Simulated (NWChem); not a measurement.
System: BH$_{2}$OF$_{3}$; SMILES of its parts FB(F)F.O

Output (shortened):

```
             Northwest Computational Chemistry Package (NWChem) 7.3.0
             --------------------------------------------------------

 C1  symmetry detected

                             Geometry "geometry" -> ""
                             -------------------------

 Output coordinates in angstroms (scale by  1.889725989 to convert to a.u.)

  No.       Tag          Charge          X              Y              Z
 ---- ---------------- ---------- -------------- -------------- --------------
    1 B                    5.0000    -0.00342468     0.25961350     0.06041180
    2 F                    9.0000     1.12458149     0.23339187     0.80839096
    3 F                    9.0000    -1.16895063     0.22511511     0.74740297
    4 F                    9.0000     0.02461963     1.02045421    -1.03909545
    5 O                    8.0000     0.01680399    -1.37394840    -0.57128911
    6 H                    1.0000    -0.74665230    -1.82114476    -0.17795619
    7 H                    1.0000     0.80708943    -1.79598627    -0.20407633

 Effective nuclear repulsion energy (a.u.)     190.6593048665

  xc_inp: hfexch multiplicative factor not found.

                                 NWChem DFT Module
                                 -----------------

 Summary of "ao basis" -> "ao basis" (spherical)
 ------------------------------------------------------------------------------
       Tag                 Description            Shells   Functions and Types
 ---------------- ------------------------------  ------  ---------------------
 B                          def2-svp                 6       14   3s2p1d
 F                          def2-svp                 6       14   3s2p1d
 O                          def2-svp                 6       14   3s2p1d
 H                          def2-svp                 3        5   2s1p

            General Information
            -------------------
          SCF calculation type: DFT
          Wavefunction type:  closed shell.
          No. of atoms     :     7
          No. of electrons :    42
           Alpha electrons :    21
            Beta electrons :    21
          Charge           :     0
          Spin multiplicity:     1
          Use of symmetry is: off; symmetry adaption is: off
          Maximum number of iterations: 150
          AO basis - number of functions:    80
                     number of shells:    36
          Convergence on energy requested:  1.00D-06
          Convergence on density requested:  1.00D-05
          Convergence on gradient requested:  5.00D-04

              XC Information
              --------------
                     Hartree-Fock (Exact) Exchange  1.000

      Superposition of Atomic Density Guess
      -------------------------------------

 Sum of atomic energies:        -398.07124065

      Non-variational initial energy
      ------------------------------

 Total energy =    -399.320291
 1-e energy   =    -932.478687
 2-e energy   =     342.499090
 HOMO         =      -0.507599
 LUMO         =       0.077109

   convergence    iter        energy       DeltaE   RMS-Dens  Diis-err
 ---------------- ----- ----------------- --------- --------- ---------
 d= 0,ls=0.0,diis     1   -398.8223189597 -5.89D+02  8.26D-03  8.94D-01
 d= 0,ls=0.0,diis     2   -398.8963113713 -7.40D-02  2.46D-03  2.09D-01
 d= 0,ls=0.0,diis     3   -398.9123524812 -1.60D-02  5.79D-04  4.22D-03
 d= 0,ls=0.0,diis     4   -398.9129247150 -5.72D-04  1.36D-04  1.72D-04
 d= 0,ls=0.0,diis     5   -398.9129548074 -3.01D-05  3.78D-05  1.74D-05
  Resetting Diis
 d= 0,ls=0.0,diis     6   -398.9129575280 -2.72D-06  1.52D-05  2.51D-06
 d= 0,ls=0.0,diis     7   -398.9129579645 -4.36D-07  2.93D-06  7.61D-08

         Total DFT energy =     -398.912957964536
      One electron energy =     -935.594025545376
           Coulomb energy =      389.229731395483
    Exchange-Corr. energy =      -43.207968681140
 Nuclear repulsion energy =      190.659304866498

 Numeric. integr. density =        0.000000000000

                       DFT Final Molecular Orbital Analysis
                       ------------------------------------

 Vector   19  Occ=2.000000D+00  E=-6.226882D-01
              MO Center=  2.1D-02,  5.9D-01, -6.8D-01, r^2= 1.7D+00
   Bfn.  Coefficient  Atom+Function         Bfn.  Coefficient  Atom+Function
  ----- ------------  ---------------      ----- ------------  ---------------
    47      0.428897  4 F  py                48      0.372788  4 F  pz
    50     -0.311062  4 F  py                51     -0.255556  4 F  pz
    61     -0.197971  5 O  py                19     -0.135696  2 F  py
    34      0.133932  3 F  pz                64     -0.134110  5 O  py
    20      0.128178  2 F  pz                33     -0.123182  3 F  py

 Vector   20  Occ=2.000000D+00  E=-6.064802D-01
              MO Center= -1.6D-03,  5.6D-01,  8.9D-03, r^2= 2.2D+00
   Bfn.  Coefficient  Atom+Function         Bfn.  Coefficient  Atom+Function
  ----- ------------  ---------------      ----- ------------  ---------------
    46      0.445381  4 F  px                49     -0.318530  4 F  px
    34     -0.303878  3 F  pz                20      0.296738  2 F  pz
    37      0.219196  3 F  pz                23     -0.213885  2 F  pz
    18     -0.169299  2 F  px                32     -0.154941  3 F  px
    19     -0.139048  2 F  py                33      0.139142  3 F  py

 Vector   21  Occ=2.000000D+00  E=-6.007725D-01
              MO Center=  1.9D-02, -7.1D-01, -6.4D-02, r^2= 2.2D+00
   Bfn.  Coefficient  Atom+Function         Bfn.  Coefficient  Atom+Function
  ----- ------------  ---------------      ----- ------------  ---------------
    62      0.407466  5 O  pz                61      0.306889  5 O  py
    65      0.306593  5 O  pz                19     -0.283317  2 F  py
    33     -0.271139  3 F  py                64      0.231423  5 O  py
    22      0.204177  2 F  py                36      0.195417  3 F  py
    20     -0.102400  2 F  pz                34     -0.095641  3 F  pz

 Vector   22  Occ=0.000000D+00  E= 1.275441D-01
              MO Center=  3.9D-02, -2.0D+00, -8.0D-02, r^2= 3.2D+00
   Bfn.  Coefficient  Atom+Function         Bfn.  Coefficient  Atom+Function
  ----- ------------  ---------------      ----- ------------  ---------------
    59      1.023210  5 O  s                 72     -0.918060  6 H  s
    77     -0.921712  7 H  s                 64     -0.295111  5 O  py
    65      0.210744  5 O  pz                 8     -0.178010  1 B  py
    61     -0.152054  5 O  py                58      0.128964  5 O  s
    62      0.110090  5 O  pz                71     -0.097589  6 H  s

 Vector   23  Occ=0.000000D+00  E= 2.038649D-01
              MO Center=  3.2D-02, -2.0D+00, -1.2D-01, r^2= 3.4D+00
   Bfn.  Coefficient  Atom+Function         Bfn.  Coefficient  Atom+Function
  ----- ------------  ---------------      ----- ------------  ---------------
    72      1.395307  6 H  s                 77     -1.392124  7 H  s
    63      0.654971  5 O  px                60      0.290862  5 O  px
    76     -0.094490  7 H  s                 71      0.093714  6 H  s
    36      0.064870  3 F  py                22     -0.062088  2 F  py
     7      0.059816  1 B  px                31     -0.058462  3 F  s

 Vector   24  Occ=0.000000D+00  E= 2.812365D-01
              MO Center= -1.5D-02,  1.1D+00,  4.5D-01, r^2= 3.6D+00
   Bfn.  Coefficient  Atom+Function         Bfn.  Coefficient  Atom+Function
  ----- ------------  ---------------      ----- ------------  ---------------
     3      1.830596  1 B  s                 17     -0.497062  2 F  s
    31     -0.495173  3 F  s                 45     -0.496478  4 F  s
     8      0.489082  1 B  py                 2     -0.415083  1 B  s
    72     -0.272076  6 H  s                 77     -0.267964  7 H  s
     9      0.247475  1 B  pz                59      0.168142  5 O  s

     Multipole analysis of the density
     ---------------------------------

     L   x y z        total         alpha         beta         nuclear
     -   - - -        -----         -----         ----         -------
     0   0 0 0      0.000000    -21.000000    -21.000000     42.000000

     1   1 0 0      0.037221      0.018611      0.018611     -0.000000
     1   0 1 0     -1.919005     -0.959503     -0.959503      0.000000
     1   0 0 1      0.020933      0.010466      0.010466      0.000000

     2   2 0 0    -20.083793    -54.495965    -54.495965     88.908137
     2   1 1 0     -0.122559      0.043926      0.043926     -0.210412
     2   1 0 1     -0.052931      0.011193      0.011193     -0.075316
     2   0 2 0    -13.954842    -64.648829    -64.648829    115.342816
     2   0 1 1      0.229668     -1.166398     -1.166398      2.562464
     2   0 0 2    -22.472204    -52.890731    -52.890731     83.309259

                                 NWChem DFT Module
                                 -----------------

            General Information
            -------------------
          SCF calculation type: DFT
          Wavefunction type:  spin polarized.
          No. of atoms     :     7
          No. of electrons :    41
           Alpha electrons :    21
            Beta electrons :    20
          Charge           :     1
          Spin multiplicity:     2
          Use of symmetry is: off; symmetry adaption is: off
          Maximum number of iterations: 150
          AO basis - number of functions:    80
                     number of shells:    36
          Convergence on energy requested:  1.00D-06
          Convergence on density requested:  1.00D-05
          Convergence on gradient requested:  5.00D-04

              XC Information
              --------------
                     Hartree-Fock (Exact) Exchange  1.000

      Superposition of Atomic Density Guess
      -------------------------------------

 Sum of atomic energies:        -398.07124065

 Renormalizing density from      42.00 to     41

[...]
```

Level: Hartree-Fock/def2-SVP, vertical spin-unrestricted ions. All runs use the structure optimised with PBE0/def2-SVP.

Q: Which NWChem input produces such a log?

A: Several could match; the one computed here: the input that was run:
```
start job
memory heap 200 mb stack 900 mb global 1100 mb
geometry units angstroms noautoz
  B     -0.001054     0.261151     0.028487
  F      1.095023     0.301950     0.821903
  F     -1.193948     0.315686     0.665376
  F      0.084524     0.898181    -1.144309
  O      0.017155    -1.431283    -0.422418
  H     -0.769117    -1.823765    -0.015853
  H      0.784606    -1.820930     0.021098
end
basis spherical
  B library def2-svp
  F library def2-svp
  O library def2-svp
  H library def2-svp
end
dft
  xc hfexch
  iterations 150
  vectors input atomic output neutral.movecs
end
task dft energy
charge 1
dft
  odft
  mult 2
  vectors input atomic output cation.movecs
end
task dft energy
```
